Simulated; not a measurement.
Values are calculated unless marked as measured or tabulated.
Np88+, configuration [He] 2s2 2p1. Level of theory: Dirac Kohn-Sham, PBE, spin-unpolarised, spherical densities, point nucleus; open shells are shared between the two j in proportion to 2j + 1 (a radial shooting solver on a logarithmic mesh with Libxc functionals).

Spin-orbit splittings of the eigenvalues, e(l+1/2) - e(l-1/2), with zeta = 2 splitting/(2l+1) and mean radii in bohr:

shell  occ.  splitting (eV)  zeta (eV)  <r> j=l-1/2  <r> j=l+1/2
2p        1            4418       2945      0.04316      0.05281
3p        0            1293      861.7       0.1186       0.1326

Run time: the calculation behind this needed 0.04 s of wall time on one thread (processor not recorded).
